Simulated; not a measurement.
Input (RI-MP2/def2-TZVPPD):
A basis named .json is the Basis Set Exchange file of that set.

Input:
```yaml
crystal:
  periodic: [false, false, false]
  atoms:
    - {symbol: Be, position_ang: [-0.00000000, -0.00000000, -1.33525805]}
    - {symbol: H, position_ang: [-0.00000000, -0.00000000, -2.65794029]}
    - {symbol: Cl, position_ang: [0.00000000, 0.00000000, 0.47052779]}
basis:
  gaussian:
    orbitals: def2-TZVPPD.json
    fitting: {mean_field: def2-universal-jkfit, correlation: def2-TZVPPD-RIFIT.json}
magnetization: {spin_polarized: false}
correlation: {method: mp2, electrons: outside_noble_gas}
```

End of the output:

```
integrals: 0.02 GiB planned
197 factors; integrals over basis functions are off by at most 3.3e0 eV
236 factors; integrals over basis functions are off by at most 1.4e0 eV
mean field: 0.11 GiB planned
mean field evaluation 1: about -12919.0883 eV, gradient 1.3e1 eV
mean field evaluation 2: about -12919.8183 eV, gradient 5.6e0 eV
mean field evaluation 4: about -12919.9005 eV, gradient 2.3e-1 eV
mean field -12919.90076302 eV, -474.7975956175 hartree, gradient 9.4e-7 eV, S^2 0.000000; 0 other end points of the search recorded, 0 dependent functions left out
6 core orbitals not correlated
reference -12919.90076302 eV, -474.7975956175 hartree; 5, 5 occupied and 79, 79 virtual orbitals, 236 factors
second order -6.39963865 eV of doubles, -0.00000000 eV of singles
Total energy: -12926.30040166 eV, -475.0327779999 hartree
```
